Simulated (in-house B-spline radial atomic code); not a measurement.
Inner levels of curium as electrons are removed. A shift is the extra binding of the orbital against the neutral atom ([Rn] 5f7 6d1 7s2). The density at the nucleus is averaged over the nuclear charge. Computed with a B-spline radial code for spherical atoms: Dirac-Hartree-Fock, average of the configuration, finite nuclei.

| ion | configuration | shift of 2p1/2 (eV) | shift of 2s1/2 (eV) | shift of 3d5/2 (eV) | radius of 2p1/2 (bohr) | radius of 2s1/2 (bohr) | radius of 3d5/2 (bohr) | Σ<r²> (bohr²) | change of density at nucleus (bohr⁻³) |
| --- | --- | --- | --- | --- | --- | --- | --- | --- | --- |
| Cm68+ | [Ar] 3d10 | 4494.85 | 4466.77 | 4213.96 | 0.042478 | 0.052742 | 0.12869 | 0.38737 | -83669.1 |
| Cm69+ | [Ar] 3d9 | 4722.12 | 4691.3 | 4394.79 | 0.042455 | 0.052715 | 0.12794 | 0.36526 | -80364.9 |
| Cm70+ | [Ar] 3d8 | 4951.66 | 4918 | 4577.19 | 0.042431 | 0.052688 | 0.1272 | 0.34365 | -77008.9 |
| Cm71+ | [Ar] 3d7 | 5183.47 | 5146.87 | 4761.16 | 0.042407 | 0.05266 | 0.12646 | 0.32252 | -73600.7 |
| Cm72+ | [Ar] 3d6 | 5417.55 | 5377.89 | 4946.71 | 0.042382 | 0.052632 | 0.12574 | 0.30186 | -70140.4 |
| Cm73+ | [Ar] 3d5 | 5653.9 | 5611.07 | 5133.84 | 0.042357 | 0.052602 | 0.12502 | 0.28166 | -66627.8 |
| Cm74+ | [Ar] 3d4 | 5892.51 | 5846.4 | 5322.54 | 0.042331 | 0.052572 | 0.12432 | 0.26191 | -63062.6 |
| Cm75+ | [Ar] 3d3 | 6133.38 | 6083.87 | 5512.81 | 0.042304 | 0.052542 | 0.12362 | 0.24259 | -59444.5 |

Timing: 9 timed runs behind this needed 0.34 to 2.5 s of wall time each (median 0.55 s), on one thread (processor not recorded).
